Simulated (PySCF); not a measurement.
AlGaH4O5

The system: AlGaH4O5, a molecule; neutral, singlet. The structure, one conformer, was relaxed in the gas phase by PBE0-D3(BJ)/def2-SVP. No frequency run checks that it is a minimum.

SMILES: [OH][Al]([OH])[O][Ga]([OH])[OH]

Coordinates in Å:
```
O1      1.772    0.554    0.963
Ga2     1.182   -0.985    0.305
O3      2.115   -2.485    0.418
O4     -0.409   -0.985   -0.495
Al5    -1.357    0.410   -0.674
O6     -0.655    1.824   -0.014
O7     -2.871    0.497   -1.420
H8      1.110    1.243    0.777
H9      2.951   -2.353    0.879
H10    -1.064    2.691   -0.030
H11    -3.334   -0.245   -1.813
```

Shieldings: GIAO PBE0/pcSseg-1. Shifts are against computed references at the same level: H TMS (σ 31.27 ppm). Core levels by delta-SCF with SCAN, pcX-2 on the ionised atom and pcseg-1 elsewhere, spin-free X2C (2p3/2 is the spin-free 2p value less a third of a first-order spin-orbit splitting); from the vacuum level, for chosen atoms.

Give the NMR and core-level values of the distinct atoms.


```json
{"atoms": "O1", "bonded to": "1 Ga + 1 H", "σ (ppm)": "275.9", "δ (ppm)": "-", "core level (eV)": "1s 537.48"}
{"atoms": "Ga2", "bonded to": "3 O", "σ (ppm)": "1471.3", "δ (ppm)": "-", "core level (eV)": "-"}
{"atoms": "O3", "bonded to": "1 Ga + 1 H", "σ (ppm)": "309.0", "δ (ppm)": "-", "core level (eV)": "1s 538.17"}
{"atoms": "O4", "bonded to": "1 Al + 1 Ga", "σ (ppm)": "285.3", "δ (ppm)": "-", "core level (eV)": "1s 537.21"}
{"atoms": "Al5", "bonded to": "3 O", "σ (ppm)": "468.3", "δ (ppm)": "-", "core level (eV)": "2p3/2 81.13"}
{"atoms": "O6", "bonded to": "1 Al + 1 H", "σ (ppm)": "326.5", "δ (ppm)": "-", "core level (eV)": "1s 538.65"}
{"atoms": "O7", "bonded to": "1 Al + 1 H", "σ (ppm)": "330.9", "δ (ppm)": "-", "core level (eV)": "-"}
{"atoms": "H8", "bonded to": "1 O", "σ (ppm)": "27.09", "δ (ppm)": "4.18", "core level (eV)": "-"}
{"atoms": "H9", "bonded to": "1 O", "σ (ppm)": "29.78", "δ (ppm)": "1.48", "core level (eV)": "-"}
{"atoms": "H10", "bonded to": "1 O", "σ (ppm)": "30.14", "δ (ppm)": "1.13", "core level (eV)": "-"}
{"atoms": "H11", "bonded to": "1 O", "σ (ppm)": "29.83", "δ (ppm)": "1.43", "core level (eV)": "-"}
```

Values are those of this one static structure; atoms that internal rotation interchanges would show their mean in an NMR spectrum.

Which of O1, O3, O4, O6 holds its core electrons tightest, and by how much against the loosest?

O6 (bonded to 1 Al + 1 H), by 1.44 eV over O4 (bonded to 1 Al + 1 Ga).

By CAM-B3LYP/def2-SVPD (TDDFT singlets, Tamm-Dancoff triplets, ionisation by delta-SCF), where does absorption start, and what does vertical ionisation take?

The first singlet with intensity lies at 6.57 eV (f 0.003); what lies below it is dark. The lowest singlet lies at 6.28 eV (f 0.001), the strongest of the first 6 at 6.63 eV (f 0.089), the lowest triplet at 5.94 eV; vertical ionisation takes 11.27 eV.

Shieldings and excitations lack spin-orbit coupling, which matters at and next to atoms heavier than Zn.

Cost: 3 timed runs behind this (inputs of 11 atoms) took 27 s to 5.1 min of wall time each, on one thread of Intel Xeon Platinum 8259CL. Of these: PBE0/pcSseg-1 NMR shielding, 27 s; TDDFT CAM-B3LYP/def2-SVPD, 5.1 min. This isn't a like-for-like benchmark. The hosts were shared, so the times are rough.
